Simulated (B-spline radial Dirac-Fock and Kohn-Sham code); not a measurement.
**Ra⁷⁺: non-radiative channels of the N2 vacancy**

System: the Ra⁷⁺ ion in the configuration [Xe] 4f14 5d10 6s2 6p1.

Method: one-electron (LDA, Dirac) transition rates at Dirac-Fock energies. Computed with a radial atomic solver. Kinetic energies are configuration averages from the vacuum level; the two-hole energies are estimated from single-hole states.

| transition | kinetic energy (eV) | width (meV) | share (%) |
| --- | --- | --- | --- |
| N2-N4N6 | 5.18 | 1540 | 12.4 |
| N2-N4N7 | 9.99 | 3490 | 28.0 |
| N2-N5N6 | 35.75 | 656 | 5.3 |
| N2-N4O1 | 45.54 | 720 | 5.8 |
| N2-N4O2 | 105.3 | 576 | 4.6 |
| N2-N5O2 | 138.2 | 472 | 3.8 |
| N2-N4O3 | 145.9 | 774 | 6.2 |
| N2-N4O4 | 237.0 | 425 | 3.4 |
| N2-N4O5 | 242.6 | 657 | 5.3 |
| N2-N7O2 | 467.4 | 590 | 4.7 |

Coster-Kronig rates are the weakest part of this model and often come out 1.5 to 2.5 times too large. Super-Coster-Kronig decay this fast strains the one-particle picture, and such widths tend to come out too large. Channels within a few eV of threshold rest on estimated energies and may be closed in reality. The listed channels hold 79 % of the non-radiative rate. Summed by principal shells, of 12.5 eV in all: NNN 49.3 %, NNO 44.9 %, NNP 2.9 %, NOO 2.6 %, NOP 0.2 %.
